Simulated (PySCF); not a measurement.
Isomers of CH7GeNS. Level of theory: PBE0-D3(BJ)/def2-SVP geometry optimisation, gas phase (PySCF 2.14.0). One conformer each; no zero-point energy, no entropy. No frequencies were run at this level. Point groups hold within 0.08 Å.

Task: Rank from lowest to highest electronic energy at this level (kcal/mol).
A. `[CH3:1][S:2][GeH2:3][NH2:4]` with C1–S2–Ge3–N4 -55°, S2–Ge3–N4–H 162° and -68°
B. `[NH2:1][CH2:2][GeH2:3][SH:4]` with H–N1–C2–Ge3 165° and -75°, N1–C2–Ge3–S4 -43°, C2–Ge3–S4–H 22°

Result: A (0.0), B (7.7).

As drawn, the higher has an S–H bond, which the lower lacks.

```csv
SMILES,E (Eh),E rel (kcal/mol),dipole (D),point group,"A, B, C (MHz)"
C[S][GeH2][NH2],-2571.32647,0.0,2.08,C1,"5990, 2310, 1901"
N[CH2][GeH2][SH],-2571.31428,7.7,3.76,C1,"4169, 2834, 1814"
```

Task: How do the relative energies change in single points at PBE0/pcSseg-1 (no added dispersion term) on the same geometries?

Result: 
| SMILES | PBE0-D3(BJ)/def2-SVP (kcal/mol) | PBE0/pcSseg-1 (kcal/mol) | shift |
| --- | --- | --- | --- |
| C[S][GeH2][NH2] | 0.0 | 0.0 | 0.0 |
| N[CH2][GeH2][SH] | 7.7 | 9.3 | +1.6 |

Each column counts from its own lowest isomer. The order is unchanged; the largest shift is 1.6 kcal/mol.

Task: As an exercise, what shares would exp(−E/RT) give at 1000 K from these electronic energies alone (no entropy, no degeneracies)?

Result: RT = 1.987 kcal/mol: C[S][GeH2][NH2] 97.9 %, N[CH2][GeH2][SH] 2.1 %.

Wall times with 11 atoms in the input: PBE0/pcSseg-1 NMR shielding (2 runs), 10 to 13 s each; PBE0-D3(BJ)/def2-SVP geometry optimisation (2 runs), 30 to 39 s each. They ran on one thread of Arm Neoverse V2 (where recorded). The times give a sense of scale, and aren't a controlled comparison. Some hosts were shared with other jobs.
